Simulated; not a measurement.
# bare boron clusters: computed trends

8 gas-phase species were relaxed and their properties computed with B3LYP-D3(BJ)/def2-SVPD // PBE0-D3(BJ)/def2-SVP. The level after // gave the geometry. B3LYP has the VWN-RPA correlation part, as in Gaussian.

Orbital energies are measured against the vacuum level. The ionisation energy is E(N − 1) − E(N) at the parent's geometry. The electron affinity is E(N) − E(N + 1) at the parent's geometry.

A: B7+ (capped hexagon) (7 atoms, charge 1, multiplicity 1)
B: B8 wheel (8 atoms, charge 0, multiplicity 3)
C: B9- wheel (9 atoms, charge -1, multiplicity 1)
D: B12 (quasi-planar) (12 atoms, charge 0, multiplicity 1)
E: B19- (B6 wheel inside B13) (19 atoms, charge -1, multiplicity 1)
F: B20 double ring (20 atoms, charge 0, multiplicity 1)
G: B24 double ring (24 atoms, charge 0, multiplicity 1)
H: B36 (hexagon with a central hole) (36 atoms, charge 0, multiplicity 1)

| species | HOMO (eV) | LUMO (eV) | HOMO–LUMO gap (eV) | vertical ionisation energy (Delta-SCF) (eV) | vertical electron affinity (Delta-SCF) (eV) | dipole moment (D) |
|---|---|---|---|---|---|---|
| A | -12.91 | -9.71 | 3.21 | 15.07 | 7.70 | – |
| B | – | – | – | – | – | 0.00 |
| C | -1.57 | – | – | – | – | – |
| D | -7.11 | -3.55 | 3.56 | 8.78 | 1.94 | 1.94 |
| E | -2.96 | – | – | – | – | – |
| F | -5.89 | -3.48 | 2.40 | 7.36 | 2.12 | 0.00 |
| G | -5.93 | -4.00 | 1.93 | 7.23 | 2.69 | 0.00 |
| H | -5.88 | -3.95 | 1.93 | 7.02 | 2.84 | 2.20 |

The HOMO runs from -12.91 eV (A) to -1.57 eV (C), a spread of 11.34 eV. The LUMO runs from -9.71 eV (A) to -3.48 eV (F), a spread of 6.23 eV. The HOMO–LUMO gap runs from 1.93 eV (H) to 3.56 eV (D), a spread of 1.63 eV. The vertical ionisation energy (Delta-SCF) runs from 7.02 eV (H) to 15.07 eV (A), a spread of 8.05 eV. The vertical electron affinity (Delta-SCF) runs from 1.94 eV (D) to 7.70 eV (A), a spread of 5.76 eV. The vertical ionisation energy (Delta-SCF) plus ε(HOMO) averages 1.55 eV, a measure of how far orbital energies of this functional are from removal energies. The fundamental gap (ionisation energy minus electron affinity) exceeds the orbital gap by 3.03 eV on average.

PBE-D3(BJ)/def2-SVPD // PBE0-D3(BJ)/def2-SVP minus the first level at the same geometries, species by species (eV):

| species | HOMO–LUMO gap | vertical ionisation energy (Delta-SCF) | vertical electron affinity (Delta-SCF) |
|---|---|---|---|
| A | -1.57 | -0.05 | 0.19 |
| B | – | – | – |
| C | – | – | – |
| D | -1.40 | -0.13 | 0.18 |
| E | – | – | – |
| F | -1.09 | -0.06 | 0.13 |
| G | -0.64 | 0.13 | -0.06 |
| H | -0.82 | 0.13 | 0.20 |

The mean shift of the HOMO–LUMO gap is -1.11 eV. The mean shift of the vertical ionisation energy (Delta-SCF) is 0.00 eV. The mean shift of the vertical electron affinity (Delta-SCF) is 0.13 eV. Orbital gaps move far more with the share of exact exchange than differences of total energies do.

Limits: lone species in the gas phase, one start for each with no search for lower structures at the DFT level, an assumed multiplicity for some, no frequency check at the DFT level, no zero-point, thermal or spin–orbit terms unless named. A film or a solvent narrows the gap between ionisation and affinity. Members left out of the table because their bonds changed, their electronic state was unstable or doubtful, or their runs didn't finish: 2.

Codes: unnamed code.
